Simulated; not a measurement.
CH8OSi3, SMILES `[SiH3][SiH]1OC[SiH2]1`. The species carries charge 0 and has multiplicity 1.

| atom | x (Å) | y (Å) | z (Å) |
| --- | --- | --- | --- |
| Si1 | 1.647 | 1.797 | 0.353 |
| Si2 | -0.373 | 0.779 | -0.254 |
| O3 | -1.134 | 0.011 | 1.031 |
| C4 | -1.253 | -1.383 | 0.673 |
| Si5 | -0.413 | -1.402 | -1.062 |
| H6 | 2.287 | 2.354 | -0.872 |
| H7 | 2.565 | 0.794 | 0.957 |
| H8 | 1.438 | 2.904 | 1.326 |
| H9 | -1.258 | 1.795 | -0.898 |
| H10 | -2.309 | -1.668 | 0.657 |
| H11 | -0.747 | -1.999 | 1.423 |
| H12 | -1.296 | -1.792 | -2.194 |
| H13 | 0.847 | -2.189 | -1.140 |

Give the diagnostics of a CCSD(T)/def2-TZVPP run (frozen core). (An estimate is asked.)

The calculation gave: T1 = 0.0137, largest single amplitude 0.015, largest double 0.023, (T) share of the correlation energy 3.8 %, 10 CCSD cycles. The RHF solution is stable towards an unrestricted one. T1 lies under the customary mark of 0.02 for closed shells.
